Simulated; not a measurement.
Coulomb parameter of the 3d shell of the chromium ion Cr3+ in the model configuration [Ar] 3d1.5 4s1.5, as a second difference U = [E(n + 0.25) + E(n - 0.25) - 2 E(n)] / (0.25)^2 with all orbitals relaxed. "Bare": the charge of the atom changes with n. "Screened": the 4s shell takes up the change at fixed total charge, which measures U(3d,3d) + U(4s,4s) - 2 U(3d,4s). All-electron calculation, scalar-relativistic Kohn-Sham, r2SCAN, spin-unpolarised, spherical densities, finite nucleus; meta-GGA in the generalised Kohn-Sham scheme; Fermi nuclear charge, rms radius 3.6452 fm. Program: a radial shooting solver on a logarithmic mesh with Libxc functionals. Estimate both.

Answer. U(bare) = 19.174 eV, U(screened by 4s) = 4.593 eV, against the Slater integral F0(3d,3d) = 24.502 eV with frozen orbitals.

Time and hardware: 5 timed runs behind this took 0.06 to 0.07 s of wall time each (median 0.06 s), on one thread (processor not recorded).
